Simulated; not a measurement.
Problem. These are the eigenvalues of the occupied orbitals of an atom or ion with whole-number occupations (hartree). Calculated with a radial shooting solver on a logarithmic mesh with Libxc functionals: Dirac Kohn-Sham, PBE, spin-unpolarised, spherical densities, point nucleus.

| orbital | eigenvalue |
|---|---|
| 1s1/2 | -3618.995 |
| 2s1/2 | -658.9985 |
| 2p1/2 | -633.8920 |
| 2p3/2 | -532.7674 |
| 3s1/2 | -162.1998 |
| 3p1/2 | -150.8514 |
| 3p3/2 | -127.9783 |
| 3d3/2 | -109.6349 |
| 3d5/2 | -104.8485 |
| 4s1/2 | -39.28128 |
| 4p1/2 | -34.28624 |
| 4p3/2 | -28.53688 |
| 4d3/2 | -20.47686 |
| 4d5/2 | -19.40624 |
| 4f5/2 | -8.88643 |
| 4f7/2 | -8.62767 |
| 5s1/2 | -8.18967 |
| 5p1/2 | -6.38212 |
| 5p3/2 | -5.17997 |
| 5d3/2 | -2.59266 |
| 5d5/2 | -2.42916 |
| 6s1/2 | -1.54759 |
| 6p1/2 | -1.09207 |
| 6p3/2 | -0.92526 |
| 6d3/2 | -0.43443 |

Which element is it, and in what charge state? The configuration may be excited. Open shells, if any, fill j = l - 1/2 first.

Solution. Z = 86, radon, charge +2: Rn2+ in [Hg] 6p3 6d1. The list shows which subshells hold electrons but not how many an open one holds; the 1s level, -3619 hartree, gives Z - s = 85.1 by -(Z - s)^2/2, which with screening and relativity narrows Z to a few neighbours, and the depths of the outer levels then fix element, charge and occupations together.

The calculation behind this took 0.26 s of wall time on one thread (processor not recorded).
